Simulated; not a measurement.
Reactions of `CNB[SiH3]`.

Isolated molecules relaxed with PBE0-D4/def2-TZVP; ΔE leaves out vibrations. CCSD(T)/CBS adds triple-zeta CCSD(T) − MP2 to the extrapolated MP2 energy (def2 sets, frozen cores). This one scheme is used for every species. DFT in def2-TZVPP. B3LYP here is the variant with VWN-RPA as its local correlation; programs differ in this. def2 core potentials past Kr. For Sc, Se, Sn outer-core shells are correlated without core-valence functions, which leaves a few kJ/mol of doubt a bond. Scalar relativity is left out up to krypton. Each species was taken in one conformer, which may not be the lowest.

```tsv
reaction	CCSD(T)/CBS(def2) (kJ/mol)
`CNB[SiH3]` + `[OH][Sn][F]` → `[F][Sn][O][SiH3]` + `BNC`	-126
`CNB[SiH3]` + `C[O][Sc]([OH])[Cl]` → `C[O][Sc]([Cl])[O][SiH3]` + `BNC`	-126
`CNB[SiH3]` + `CCF` → `FCC[SiH3]` + `BNC`	-3
`CNB[SiH3]` + `FB[SeH]` → `FB([SiH3])[SeH]` + `BNC`	5
`CNB[SiH3]` + `F[SiH3]` → `F[SiH2]B[SiH3]` + CH₃NH₂	177
`CNB[SiH3]` + `OCF` → `CNBOCF` + SiH₄	?
`CNB[SiH3]` + `B[SiH2]N` → `B[SiH2]N[SiH3]` + `BNC`	?
```

(1) Fill in the missing values. (An estimate is asked.)

Largest T1 diagnostic: 0.018, for `[OH][Sn][F]`.

## Answers

(1) Computed: `CNB[SiH3]` + `OCF` → `CNBOCF` + SiH₄: -118.2 kJ/mol; `CNB[SiH3]` + `B[SiH2]N` → `B[SiH2]N[SiH3]` + `BNC`: -68.5 kJ/mol.

Wall-clock times of runs on species here: PBE0-D4/def2-TZVP vibrational analysis (15 runs), 7.5 s to 3.5 min each. They ran on 2 to 4 threads of various AMD EPYC, Arm Neoverse and Intel Xeon processors (where recorded), plus one NVIDIA H100 GPU for one of the runs. Some shared hosts and GPUs; development build.
